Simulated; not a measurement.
A set of 12 reactions (atomization), with CCSD(T)/CBS values in kJ/mol:

| reaction | ΔE |
| --- | --- |
| `COC(F)S` → 2 C• + F• + 5 H• + O• + S• | 3645.7 |
| `O=C=NC[SiH3]` → 2 C• + 5 H• + N• + O• + Si• | 3876.2 |
| `F[CH]1[GaH][Se]1` → C• + F• + Ga• + 2 H• + Se• | 1791.5 |
| `CSC[SiH3]` → 2 C• + 8 H• + S• + Si• | 4092.8 |
| `C[SiH]([SiH3])BO` → B• + C• + 9 H• + O• + 2 Si• | 4837.3 |
| `CN(C)[B]F`• → B• + 2 C• + F• + 6 H• + N• | 4271.9 |
| `CO[SiH2]CO` → 2 C• + 8 H• + 2 O• + Si• | 4775.5 |
| `B[Si](C)(O)F` → B• + C• + F• + 6 H• + O• + Si• | 4166.3 |
| `CCCCCC1CCCC1` → 10 C• + 20 H• | 12281.9 |
| `C[O][Ga]([F])[Cl]` → C• + Cl• + F• + Ga• + 3 H• + O• | 2857.1 |
| `O=[C]([SiH3])[AlH][OH]` → Al• + C• + 5 H• + 2 O• + Si• | 3473.0 |
| `C=C1OC1(C)Cl` → 4 C• + Cl• + 5 H• + O• | 4492.5 |

Gas-phase electronic energies from the program, PBE0-D4/def2-TZVP geometries. CCSD(T)/CBS is the MP2 limit (def2-TZVPP, def2-QZVPP) plus CCSD(T) − MP2 in def2-TZVPP, frozen cores. This one scheme is used for every species, atoms too. For atomizations the MP2-based limit and the directly extrapolated one differ by several kJ/mol either way, and by 10 to 25 for some Ge, Se and Sn compounds, so smaller differences from it don't rank the levels. DFT in def2-TZVPP. B3LYP here is the variant with VWN-RPA as its local correlation; programs differ in this. HSE06 is defined as in plane-wave codes. No spin–orbit coupling; open shells (•) take unrestricted orbitals. Spin–orbit coupling would lower the free atoms: a little for Al, B, C, Cl, F, O, S, Si; clearly for Ga, Se. For Ga, Se outer-core shells are correlated without core-valence functions, so the limit isn't a true one: a few kJ/mol of doubt a bond, and 10 to 20 or more in all where bonds break to atoms. Scalar relativity is left out up to krypton. Each species was taken in one conformer, which may not be the lowest.

(1) Give the mean, mean absolute and largest difference (level minus CCSD(T)/CBS, kJ/mol) for: BLYP-D4, r2SCAN-D4, B3LYP-D4, r2SCAN0-D4, HSE06-D4, ωB97X-V, BLYP, r2SCANh, HSE06, LC-ωPBE, HF/def2-SVP, MP2/def2-TZVPP, SCS-MP2/def2-TZVPP, HF/CBS(def2). (Estimate.)

The largest T1 diagnostic in the set is 0.018, for Al• (customary mark 0.045).

CCSD(T)/CBS is a level of theory with its own doubt, and the functionals carry their triple-zeta basis error, so these figures describe this set and don't rank the functionals.

## Answers

(1) Computed: 
```csv
level,mean,mean absolute,largest
BLYP-D4,-11.0,32.6,-83.3
r2SCAN-D4,17.6,19.4,52.0
B3LYP-D4,-5.0,18.9,-48.7
r2SCAN0-D4,-53.0,53.0,-87.9
HSE06-D4,14.8,37.8,126.0
ωB97X-V,14.3,15.7,35.4
BLYP,-65.4,68.6,-237.8
r2SCANh,-18.3,21.4,-45.4
HSE06,-4.8,37.6,70.3
LC-ωPBE,-8.7,24.6,-39.0
HF/def2-SVP,-1198.8,1198.8,-2785.2
MP2/def2-TZVPP,-36.0,44.4,-117.4
SCS-MP2/def2-TZVPP,-61.4,61.4,-164.6
HF/CBS(def2),-1220.7,1220.7,-2948.4
```

Wall-clock times of runs on species here (6 to 30 atoms): BLYP-D4/def2-TZVPP single point (12 runs), 1.4 to 2.9 s each on 4 threads, plus one NVIDIA H100 GPU for one of the runs; r2SCAN-D4/def2-TZVPP single point (12 runs), 2.6 to 7.5 s each on 4 threads, plus one NVIDIA H100 GPU for one of the runs; wB97X-V/def2-TZVPP single point (12 runs), 3.4 to 11 s each on 4 threads, plus one NVIDIA H100 GPU for one of the runs; CCSD(T)/def2-TZVPP single point (12 runs), 60 s to 22 min each on 4 threads, plus one NVIDIA H100 GPU for one of the runs. They ran on various AMD EPYC, Arm Neoverse and Intel Xeon processors. The hosts and some GPUs were shared, so the times are rough. The program was a development build.
